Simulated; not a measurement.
`BN(C)[SiH2]Cl` and `BN(C)CN` differ in one atom or group.

PBE0-D4/def2-TZVP geometries, multiplicity 1. Each molecule was computed in one conformer, which needn't be the lowest.

```csv
property,`BN(C)[SiH2]Cl`
HOMO energy (B3LYP/def2-TZVPP) / eV,-8.16
LUMO energy (ωB97M-V/def2-TZVPP) / eV,1.43
HOMO energy (PBE/def2-TZVPP) / eV,-7.15
HOMO–LUMO gap (PBE0/def2-TZVPP) / eV,8.01
HOMO–LUMO gap (ωB97M-V/def2-TZVPP) / eV,12.13
size of the dipole moment (ωB97M-V/def2-TZVPP) / D,1.42
```

Question: What does the change do to each property? (Best estimate.)

Answer: The calculation gave: 
| property | `BN(C)CN` | shift |
| --- | --- | --- |
| HOMO energy (B3LYP/def2-TZVPP) / eV | -7.18 | 0.98 |
| LUMO energy (ωB97M-V/def2-TZVPP) / eV | 1.78 | 0.35 |
| HOMO energy (PBE/def2-TZVPP) / eV | -5.95 | 1.20 |
| HOMO–LUMO gap (PBE0/def2-TZVPP) / eV | 7.52 | -0.49 |
| HOMO–LUMO gap (ωB97M-V/def2-TZVPP) / eV | 11.62 | -0.51 |
| size of the dipole moment (ωB97M-V/def2-TZVPP) / D | 1.17 | -0.25 |

With PBE0 the HOMO rises by 0.96 eV and the LUMO rises by 0.47 eV, so the gap narrows by about 0.49 eV. PBE moves the HOMO by 1.20 eV and ωB97M-V by 0.87 eV. Dipoles are sizes alone; their direction can turn.

B3LYP here is the variant with VWN-RPA as its local correlation; programs differ in this.

Positive LUMOs are unbound, so they and the gaps depend on the basis.

Wall times of runs on species here (12 to 14 atoms): PBE0-D4/def2-TZVPP single point (2 runs), 1.2 to 3.6 s each; wB97M-V/def2-TZVPP single point (2 runs), 4 to 12 s each; B97M-V/def2-TZVPP single point, 8.5 s; PBE0-D4/def2-TZVP relaxation (2 runs), 10 to 40 s each; PBE0-D4/def2-TZVP vibrational analysis, 3.1 min. They ran on 4 threads of AMD EPYC 9R45 or Intel Xeon Platinum 8259CL. The hosts were shared, and the program was a development build.
